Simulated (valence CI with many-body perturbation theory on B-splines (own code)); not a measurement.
## Energy levels of Lr⁵²⁺

Computed by valence CI with perturbative core correlation (CI+MBPT): five valence electrons over a frozen Dirac-Fock core [Kr] 4d10, a basis of 7 s, 7 p, 7 d, 7 f, 4 g, 2 h functions for each j, with the one-electron correlation potential Σ1 (screened to all orders), the two-electron term Σ2, the three-electron term Σ3, Breit, model QED; selected single and double excitations, second order for the rest, scaled by the run's own slope (own B-spline code, finite nucleus).

The last digits are not significant, and no measured levels were compared; by estimate large intervals hold to a few tenths of a per cent, small ones and those within an open d or f shell to about a per cent. Among the levels kept, up to 910 cm⁻¹ of a level comes from second order outside the variational space, and about a tenth of that is noise between levels of different J, which matters for small intervals. Only levels of the ground parity were solved; by the run's estimate the other parity begins above the list, which can be wrong where configurations are misplaced.

Levels 136 to 180 of 193, with energies above the lowest level, (4f5/2^5) J=5/2. "Leading %" is the weight of the configuration and term that name the level; weights of strongly mixed levels are sums over their largest components and can fall short. In the jj column 3d3/2^4 stands for four electrons in 3d with j = 3/2.

| No. | Configuration | Term | J | E (cm⁻¹) | Leading % | g | Second component | Leading jj |
| --- | --- | --- | --- | --- | --- | --- | --- | --- |
| 136 | 4f5 | 2H° | 9/2 | 853780 | 44 | 1.039 | 22 % 4f5 4F° | 4f5/2^2 4f7/2^3 (93 %) |
| 137 | 4f5 | 4I° | 13/2 | 855150 | 32 | 1.065 | 20 % 4f5 2K° | 4f5/2 4f7/2^4 (75 %) |
| 138 | 4f5 | 2L° | 15/2 | 857410 | 38 | 1.074 | 30 % 4f5 4I° | 4f5/2 4f7/2^4 (53 %) |
| 139 | 4f5 | 2I° | 11/2 | 862090 | 49 | 1.061 | 41 % 4f5 4G° | 4f5/2^2 4f7/2^3 (95 %) |
| 140 | 4f5 | 2P° | 1/2 | 868050 | 42 | 0.530 | 41 % 4f5 4D° | 4f5/2 4f7/2^4 (50 %) |
| 141 | 4f5 | 4G° | 5/2 | 869420 | 27 | 1.010 | 23 % 4f5 4F° | 4f5/2^2 4f7/2^3 (88 %) |
| 142 | 4f5 | 2K° | 13/2 | 871950 | 41 | 1.016 | 40 % 4f5 2I° | 4f5/2^2 4f7/2^3 (82 %) |
| 143 | 4f5 | 4K° | 17/2 | 874040 | 46 | 1.100 | 23 % 4f5 2L° | 4f5/2 4f7/2^4 (99 %) |
| 144 | 4f5 | 2G° | 7/2 | 877280 | 35 | 1.022 | 20 % 4f5 4F° | 4f5/2 4f7/2^4 (52 %) |
| 145 | 4f5 | 2G° | 7/2 | 880310 | 30 | 1.043 | 19 % 4f5 4G° | 4f5/2 4f7/2^4 (65 %) |
| 146 | 4f5 | 2M° | 19/2 | 884880 | 45 | 1.072 | 35 % 4f5 4L° | 4f5/2 4f7/2^4 (99 %) |
| 147 | 4f5 | 2N° | 21/2 | 886310 | 52 | 1.049 | 29 % 4f5 4M° | 4f5/2 4f7/2^4 (98 %) |
| 148 | 4f5 | 2H° | 9/2 | 887590 | 25 | 1.087 | 24 % 4f5 4F° | 4f5/2 4f7/2^4 (84 %) |
| 149 | 4f5 | 4G° | 11/2 | 888520 | 34 | 1.162 | 23 % 4f5 2H° | 4f5/2 4f7/2^4 (88 %) |
| 150 | 4f5 | 2K° | 15/2 | 895980 | 66 | 1.057 | 17 % 4f5 4I° | 4f5/2^2 4f7/2^3 (68 %) |
| 151 | 4f5 | 2H° | 9/2 | 899060 | 41 | 1.026 | 29 % 4f5 2G° | 4f5/2^2 4f7/2^3 (64 %) |
| 152 | 4f5 | 4G° | 7/2 | 910050 | 42 | 1.012 | 24 % 4f5 2F° | 4f5/2^2 4f7/2^3 (89 %) |
| 153 | 4f5 | 2D° | 3/2 | 915840 | 39 | 1.049 | 22 % 4f5 2P° | 4f5/2 4f7/2^4 (58 %) |
| 154 | 4f5 | 2F° | 5/2 | 915850 | 43 | 1.061 | 25 % 4f5 2D° | 4f5/2 4f7/2^4 (48 %) |
| 155 | 4f5 | 2F° | 5/2 | 916290 | 32 | 1.079 | 26 % 4f5 4F° | 4f5/2 4f7/2^4 (52 %) |
| 156 | 4f5 | 2I° | 13/2 | 919430 | 44 | 1.077 | 26 % 4f5 4H° | 4f5/2 4f7/2^4 (93 %) |
| 157 | 4f5 | 4G° | 11/2 | 923950 | 35 | 1.083 | 22 % 4f5 2I° | 4f5/2 4f7/2^4 (84 %) |
| 158 | 4f5 | 4D° | 1/2 | 930310 | 46 | 0.498 | 44 % 4f5 2P° | 4f5/2 4f7/2^4 (47 %) |
| 159 | 4f5 | 2H° | 9/2 | 931730 | 34 | 1.021 | 25 % 4f5 2G° | 4f5/2 4f7/2^4 (84 %) |
| 160 | 4f5 | 2F° | 7/2 | 942710 | 49 | 1.084 | 23 % 4f5 2G° | 4f5/2 4f7/2^4 (84 %) |
| 161 | 4f5 | 4D° | 3/2 | 943590 | 20 | 1.258 | 20 % 4f5 2P° | 4f5/2 4f7/2^4 (54 %) |
| 162 | 4f5 | 2F° | 5/2 | 946060 | 50 | 0.960 | 30 % 4f5 2D° | 4f5/2 4f7/2^4 (94 %) |
| 163 | 4f5 | 2K° | 15/2 | 946380 | 58 | 1.036 | 28 % 4f5 2L° | 4f5/2 4f7/2^4 (70 %) |
| 164 | 4f5 | 2P° | 3/2 | 952010 | 35 | 1.243 | 35 % 4f5 2D° | 4f5/2 4f7/2^4 (83 %) |
| 165 | 4f5 | 2H° | 9/2 | 960760 | 32 | 0.998 | 32 % 4f5 2G° | 4f5/2 4f7/2^4 (69 %) |
| 166 | 4f5 | 2G° | 9/2 | 967100 | 48 | 1.046 | 30 % 4f5 2H° | 4f5/2^2 4f7/2^3 (80 %) |
| 167 | 4f5 | 2F° | 5/2 | 967110 | 25 | 1.110 | 23 % 4f5 4G° | 4f5/2 4f7/2^4 (86 %) |
| 168 | 4f5 | 2H° | 11/2 | 968000 | 52 | 1.078 | 22 % 4f5 2I° | 4f5/2^2 4f7/2^3 (54 %) |
| 169 | 4f5 | 2H° | 11/2 | 974970 | 58 | 1.053 | 18 % 4f5 2I° | 4f5/2 4f7/2^4 (71 %) |
| 170 | 4f5 | 4I° | 13/2 | 980450 | 28 | 1.062 | 27 % 4f5 2I° | 4f5/2 4f7/2^4 (92 %) |
| 171 | 4f5 | 2G° | 7/2 | 991250 | 22 | 1.130 | 21 % 4f5 4D° | 4f5/2 4f7/2^4 (88 %) |
| 172 | 4f5 | 2P° | 3/2 | 996320 | 54 | 1.060 | 39 % 4f5 2D° | 4f5/2^2 4f7/2^3 (77 %) |
| 173 | 4f5 | 2H° | 11/2 | 1016700 | 55 | 1.052 | 24 % 4f5 2I° | 4f5/2 4f7/2^4 (84 %) |
| 174 | 4f5 | 4D° | 7/2 | 1018700 | 27 | 1.123 | 20 % 4f5 2G° | 4f5/2 4f7/2^4 (84 %) |
| 175 | 4f5 | 2L° | 17/2 | 1022200 | 57 | 1.043 | 24 % 4f5 2M° | 4f5/2 4f7/2^4 (95 %) |
| 176 | 4f5 | 2I° | 13/2 | 1030300 | 50 | 1.052 | 27 % 4f5 2K° | 4f5/2 4f7/2^4 (96 %) |
| 177 | 4f5 | 4G° | 9/2 | 1034100 | 27 | 1.142 | 27 % 4f5 2G° | 4f5/2 4f7/2^4 (94 %) |
| 178 | 4f5 | 2K° | 15/2 | 1040000 | 54 | 1.055 | 21 % 4f5 2L° | 4f5/2 4f7/2^4 (89 %) |
| 179 | 4f5 | 2F° | 5/2 | 1043000 | 47 | 1.026 | 39 % 4f5 2D° | 4f5/2^2 4f7/2^3 (51 %) |
| 180 | 4f5 | 2F° | 7/2 | 1054100 | 57 | 1.078 | 25 % 4f5 2G° | 4f5/2^2 4f7/2^3 (70 %) |

Where two levels of one J and parity lie close, their mixing, g and order are uncertain.

Run time: the calculation behind this took 5.5 min on one thread of Intel Xeon at 2.3 GHz. The host was shared, so the time is rough.
